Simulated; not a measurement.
All-electron atom: the dubnium ion Db+ in [Hg] 5f14 6p5.75 6d2 7s2 6f0.25 (fractional occupations, a model configuration). Method: scalar-relativistic Kohn-Sham, r2SCAN, spin-polarised, spherical densities, finite nucleus; open shells are filled with parallel spins first (spin-orbit coupling, left out, can overturn this in heavy ions); meta-GGA in the generalised Kohn-Sham scheme; Fermi nuclear charge, rms radius 5.96 fm (estimated from 0.836 A^(1/3) + 0.57 fm); computed with a radial shooting solver on a logarithmic mesh with Libxc functionals.

X-ray form factor f0, the Fourier transform of the density (f0(0) = 104):

sin(theta)/lambda (1/angstrom),f0 (electrons)
0.05,102.507
0.1,99.223
0.15,94.798
0.2,89.978
0.25,85.141
0.3,80.434
0.4,71.691
0.5,64.127
0.6,57.807
0.8,48.192
1,41.318
1.25,34.986
1.5,30.005
2,22.150

Run time: the calculation behind this took 0.53 s of wall time on one thread of Intel Xeon Platinum 8259CL. The host was shared with other jobs, which can slow a run.
